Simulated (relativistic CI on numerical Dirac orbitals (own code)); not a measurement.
## Slater and spin-orbit integrals, Fr13+

Method of calculation: Dirac-Coulomb-Breit CI, orbitals from a KLI potential per configuration, model QED, unscaled Slater integrals (own radial code, finite nucleus).

Slater integrals F^k, G^k are unscaled and averaged over j, outside the closed core [Kr] 4d10 4f14; ζ comes from projecting the Hamiltonian with its Breit term on Σ l·s of the shell.

- 5s2.5p6.5d6: F^2(5d,5d) = 112420, F^4(5d,5d) = 77101, ζ(5d) = 18921 cm⁻¹; <r>(5d) = 0.9401, <r^2>(5d) = 0.9936 (bohr units).
- 5s2.5p6.5d5.5f: F^2(5d,5d) = 112660, F^4(5d,5d) = 77270, ζ(5d) = 19171, F^2(5d,5f) = 93703, F^4(5d,5f) = 62234, G^1(5d,5f) = 113250, G^3(5d,5f) = 71354, G^5(5d,5f) = 51495, ζ(5f) = 1768.2 cm⁻¹; <r>(5d) = 0.9374, <r^2>(5d) = 0.9882, <r>(5f) = 1.175, <r^2>(5f) = 1.566 (bohr units).
- 5s2.5p5.5d7: ζ(5p) = 205900, F^2(5d,5d) = 112600, F^4(5d,5d) = 77226, F^2(5p,5d) = 117730, G^1(5p,5d) = 145340, G^3(5p,5d) = 92280, ζ(5d) = 19125 cm⁻¹; <r>(5p) = 0.813, <r^2>(5p) = 0.7403, <r>(5d) = 0.9382, <r^2>(5d) = 0.9898 (bohr units).

Give the Racah parameters of the d shell in 5s2.5p6.5d6.

B = F²/49 − 5F⁴/441 = 1420 cm⁻¹ and C = 35F⁴/441 = 6119 cm⁻¹.

In this model ζ of a weakly bound d, f or g electron outside closed shells comes out too small, for d by up to a factor of two or three and at times with the wrong sign; that of an outer p electron is too small as well.

Averages of the first 10 configurations, taken without configuration mixing, which lowers the lowest level and can move excited configurations by several eV; other configurations of the list can lie among them:

```csv
Configuration,Parity,States,Average energy above the lowest level (eV)
5s2.5p6.5d6,even,210,12.3
5s2.5p6.5d5.5f,odd,3528,105.7
5s2.5p5.5d7,odd,720,114.3
5s2.5p6.5d5.6s,even,504,75.2
5s2.5p4.5d8,even,675,218.1
5s2.5p6.5d5.6p,odd,1512,103.2
5s2.5p6.5d4.6s2,even,210,141.2
5s2.5p6.5d5.5g,even,4536,171.8
5s.5p6.5d7,even,240,197.8
5s2.5p6.5d4.6s.6p,odd,2520,167.8
```

The run behind this took 3.9 s of wall time on one thread (processor not recorded).
